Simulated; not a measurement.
Results of a calculation; reference values are marked as such.
All-electron atom: No IX in [Rn] 5f8. Level of theory: Dirac Kohn-Sham, relativistic LDA (MacDonald-Vosko exchange, VWN5 correlation), spin-unpolarised, spherical densities, finite nucleus; open shells fill j = l - 1/2 first; Fermi nuclear charge, rms radius 5.9 fm (estimated from 0.836 A^(1/3) + 0.57 fm) (a radial shooting solver on a logarithmic mesh with Libxc functionals).

Normalised radial functions P(r) = r R(r) (large component), r in bohr:

```
   r/bohr * 5d5/2 (the largest magnitude, 1.4, reaches the edge; | marks zero)
0.0006575                             *
0.0008769                             *
  0.00117                             *
  0.00156                             *
 0.002081                             *
 0.002775                             *
 0.003701                             *
 0.004936                             *
 0.006584                             *
 0.008781                             *
  0.01171                             *
  0.01562                             |*
  0.02083                             | *
  0.02779                             |  *
  0.03706                             |     *
  0.04904                             |       *
  0.06541                             |          *
  0.08724                             |          *
   0.1164                             |     *
   0.1552                         *   |
    0.207               *             |
   0.2761               *             |
   0.3682                             *
   0.4911                             |                  *
    0.655                             |                          *
   0.8736                             |                    *
    1.165                             |         *
    1.554                             |  *
    2.073                             *
    2.765                             *
    3.687                             *
```

5d5/2: eigenvalue -274.15 eV, 2 radial nodes at r = 0.139, 0.368 bohr, <r> = 0.714 bohr, 90 % of the charge inside 1.03 bohr.

Run time: the run behind this took 0.17 s of wall time on one thread (processor not recorded).
